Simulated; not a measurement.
Gas-phase electronic energies from the program, PBE0-D4/def2-TZVP geometries. CCSD(T)/CBS is the MP2 limit (def2-TZVPP, def2-QZVPP) plus CCSD(T) − MP2 in def2-TZVPP, frozen cores. This one scheme is used for every species. DFT in def2-TZVPP. For Se outer-core shells are correlated without core-valence functions, which leaves a few kJ/mol of doubt a bond. Scalar relativity is left out up to krypton.

Reaction (formal exchange of groups at a C–C bond): `CC1OC[Se]1` + trifluoromethane → `CC(F)(F)F` + `C1OC[Se]1`

```json
{"level": "r2SCAN-D4", "ΔE (eV)": "-0.09"}
{"level": "PBE0-D4", "ΔE (eV)": "-0.06"}
{"level": "ωB97M-V", "ΔE (eV)": "-0.10"}
{"level": "revPBE", "ΔE (eV)": "-0.06"}
```

Task: What does CCSD(T)/CBS give? (Estimate.)

Result: Computed: -0.05 eV. The listed levels differ from it by -0.04, -0.01, -0.05, -0.01 eV.

Largest T1 diagnostic among the species: 0.012.

The D4 term adds +0.04 eV with B3LYP and +0.02 eV with PBE0; it sums over pairs of atoms, weighted by their polarisabilities, and B3LYP, whose exchange is more repulsive, gets the larger term. In def2-TZVPP, CCSD(T) changes the Hartree–Fock value by +0.10 eV (the triples alone add +0.02 eV) and MP2 changes it by +0.14 eV.

B3LYP here is the variant with VWN-RPA as its local correlation; programs differ in this.

CCSD(T)/CBS has its own doubt, a few kJ/mol and more with outer-core shells, so smaller differences from it don't rank the levels.

Wall times of runs on species here (5 to 11 atoms): PBE0-D4/def2-TZVPP single point (4 runs), 0.65 to 4.1 s each; wB97M-V/def2-TZVPP single point (4 runs), 2.4 to 15 s each; MP2/def2-QZVPP single point (3 runs), 11 to 30 s each; PBE0-D4/def2-TZVP vibrational analysis (4 runs), 11 to 93 s each. They ran on 2 to 4 threads of Arm Neoverse V2 (where recorded). Some hosts were shared with other jobs. The program was a development build.
